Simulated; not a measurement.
Start from `O[SiH2][SiH2][SiH2]F` and change one atom or group to get `C[SiH2][SiH2][SiH2]F`.

PBE0-D4/def2-TZVP geometries, multiplicity 1. Each molecule was computed in one conformer, which needn't be the lowest.

```
                                        property  `O[SiH2][SiH2][SiH2]F`
  size of the dipole moment (PBE/def2-TZVPP) / D                    2.56
           HOMO energy (ωB97M-V/def2-TZVPP) / eV                   -9.89
            HOMO–LUMO gap (PBE0/def2-TZVPP) / eV                    6.96
size of the dipole moment (B3LYP/def2-TZVPP) / D                    2.69
              HOMO energy (PBE0/def2-TZVPP) / eV                   -7.91
           HOMO–LUMO gap (B3LYP/def2-TZVPP) / eV                    6.59
```

(1) Give the same properties after the change, and the shifts. (An estimate is asked.)

Results:

(1) The calculation gave: 
| property | `C[SiH2][SiH2][SiH2]F` | shift |
| --- | --- | --- |
| size of the dipole moment (PBE/def2-TZVPP) / D | 0.58 | -1.98 |
| HOMO energy (ωB97M-V/def2-TZVPP) / eV | -9.80 | 0.09 |
| HOMO–LUMO gap (PBE0/def2-TZVPP) / eV | 7.10 | 0.14 |
| size of the dipole moment (B3LYP/def2-TZVPP) / D | 0.66 | -2.03 |
| HOMO energy (PBE0/def2-TZVPP) / eV | -7.83 | 0.08 |
| HOMO–LUMO gap (B3LYP/def2-TZVPP) / eV | 6.75 | 0.16 |

With PBE0 the HOMO rises by 0.08 eV and the LUMO rises by 0.22 eV, so the gap widens by about 0.14 eV. PBE moves the HOMO by 0.05 eV and ωB97M-V by 0.09 eV. Dipoles are sizes alone; their direction can turn.

B3LYP here is the variant with VWN-RPA as its local correlation; programs differ in this.

Positive LUMOs are unbound, so they and the gaps depend on the basis.

Wall-clock times of runs on species here (12 to 14 atoms): PBE0-D4/def2-TZVPP single point (2 runs), 2.1 to 3.6 s each on 2 to 4 threads, plus one NVIDIA H100 GPU for one of the runs; wB97M-V/def2-TZVPP single point (2 runs), 8.1 to 14 s each on 2 to 4 threads, plus one NVIDIA H100 GPU for one of the runs; PBE0-D4/def2-TZVP relaxation (2 runs), 36 s to 1.9 min each on 2 to 4 threads, plus one NVIDIA H100 GPU for one of the runs. They ran on AMD EPYC 7R13 or Arm Neoverse V2. The hosts and some GPUs were shared, and the program was a development build.
